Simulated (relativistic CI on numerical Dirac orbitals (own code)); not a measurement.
## What each ingredient does to the levels of Ts³⁸⁺

Base calculation: Dirac-Coulomb-Breit CI, separate exchange-only KLI orbitals for each configuration, QED by a radiative potential, unscaled Slater integrals.

Configuration list (outside the closed core [Kr] 4d10 4f14): 5s²5p⁶5d¹⁰5f, 5s²5p⁶5d¹⁰6s, 5s²5p⁶5d¹⁰5g, 5s²5p⁶5d⁹5f², 5s²5p⁶5d¹⁰6p, 5s²5p⁶5d⁹5f6s, 5s²5p⁶5d⁹5f5g, 5s²5p⁶5d¹⁰6d, 5s²5p⁵5d¹⁰5f², 5s²5p⁶5d⁹5f6p, 5s²5p⁶5d¹⁰6f, 5s²5p⁶5d¹⁰7s, 5s²5p⁵5d¹⁰5f5g, 5s²5p⁶5d¹⁰7p, 5s5p⁶5d¹⁰5f², 5s²5p⁶5d¹⁰6g, 5s²5p⁵5d¹⁰5f6s, 5s²5p⁶5d¹⁰7d, 5s²5p⁶5d¹⁰8s, 5s5p⁶5d¹⁰5f5g. Double excitations out of closed p, d and f shells are left out; levels of such configurations are missing from the list, as are those of other unlisted configurations, and high levels can miss mixing partners.

Variants: (1) one mean potential for all configurations. Shifts of the energy above 5s²5p⁶5d¹⁰5f ²F°5/2, in cm⁻¹, for the lowest level and the first level of each name with at least 55 % of one term (blank where a level changes its place among those of its configuration and J or its character, or is not in the variant):

```
              Level     Base   Δ(1)
5s²5p⁶5d¹⁰5f ²F°5/2        0      0
5s²5p⁶5d¹⁰5f ²F°7/2   101757    -77
 5s²5p⁶5d¹⁰6s ²S1/2   328747  -2704
5s²5p⁶5d¹⁰6p ²P°1/2   814131  -3498
 5s²5p⁶5d⁹5f² ⁴F3/2  1780519  -1961
 5s²5p⁶5d⁹5f² ⁴P1/2  1853000  -1948
5s²5p⁶5d¹⁰6p ²P°3/2  1872400  -2609
5s²5p⁶5d⁹5f² ⁴K15/2  1895215  -2009
5s²5p⁶5d⁹5f² ²L17/2  1918708  -2007
 5s²5p⁶5d⁹5f² ²D3/2  1928224  -1992
5s²5p⁶5d⁹5f² ²I13/2  1982004  -1992
5s²5p⁶5d⁹5f² ⁴K17/2  1995307  -2051
```

At this charge transitions that keep the count of f electrons are usually good to a few per cent. Terms inside the open d or f shell come out 10 to 20 % too wide with unscaled integrals. Levels that differ in their count of f electrons can be misplaced by several ten thousand cm⁻¹, since the correlation energy of f electrons is missing or only estimated; rates across such gaps can be off by orders of magnitude.

Ionisation energy from one configuration of each of the two ions, the ground ones as tabulated or assumed: base 1211.73 eV.

LS names give the leading component of a level, which can be under half, so a name can repeat, a term be missing and a line seem to break the LS rules.

Of two timed runs behind this, the shorter took 1.3 s of wall time and the longer 3 s, on one thread of Intel Xeon Platinum 8375C (Ice Lake). The hosts were shared, so the times are rough.
